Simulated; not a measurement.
`C[SiH]1CN1` and `Cl[SiH]1CN1` differ in one atom or group.

PBE0-D4/def2-TZVP geometries, multiplicity 1.

```
                                                                                  property  `C[SiH]1CN1`
                                            zero-point energy (PBE0-D4/def2-TZVP) / kJ/mol         230.1
                                            size of the dipole moment (PBE/def2-TZVPP) / D          1.95
ideal-gas entropy at 298 K and 1 bar (rigid rotor, harmonic PBE0-D4/def2-TZVP) / J/(mol·K)           308
                                        size of the dipole moment (ωB97M-V/def2-TZVPP) / D          2.08
                                                       HOMO energy (B3LYP/def2-TZVPP) / eV         -6.29
                                                      HOMO–LUMO gap (PBE0/def2-TZVPP) / eV          7.01
```

Task: What does the change do to each property? (Best estimate.)

Result: Computed: 
```
                                                                                  property  `Cl[SiH]1CN1`  shift
                                            zero-point energy (PBE0-D4/def2-TZVP) / kJ/mol          138.5  -91.6
                                            size of the dipole moment (PBE/def2-TZVPP) / D           0.59  -1.36
ideal-gas entropy at 298 K and 1 bar (rigid rotor, harmonic PBE0-D4/def2-TZVP) / J/(mol·K)            302     -6
                                        size of the dipole moment (ωB97M-V/def2-TZVPP) / D           0.45  -1.63
                                                       HOMO energy (B3LYP/def2-TZVPP) / eV          -6.83  -0.54
                                                      HOMO–LUMO gap (PBE0/def2-TZVPP) / eV           7.16   0.15
```

With PBE0 the HOMO falls by 0.55 eV and the LUMO falls by 0.42 eV, so the gap widens by about 0.13 eV. PBE moves the HOMO by -0.53 eV and ωB97M-V by -0.54 eV. The zero-point energy changes by -91.6 kJ/mol with -9 modes. Dipoles are sizes alone; their direction can turn.

B3LYP here is the variant with VWN-RPA as its local correlation; programs differ in this.

Positive LUMOs are unbound, so they and the gaps depend on the basis.

Wall-clock times of runs on species here (8 to 11 atoms): PBE0-D4/def2-TZVPP single point (2 runs), 3.3 to 3.6 s each; B97M-V/def2-TZVPP single point (2 runs), 8 to 11 s each; wB97M-V/def2-TZVPP single point (2 runs), 13 s each; PBE0-D4/def2-TZVP relaxation (2 runs), 30 to 37 s each; PBE0-D4/def2-TZVP vibrational analysis (2 runs), 2.3 to 2.6 min each. They ran on 2 threads of Arm Neoverse V2 or Intel Xeon Platinum 8259CL. The hosts were shared, so the times are rough. The program was a development build.
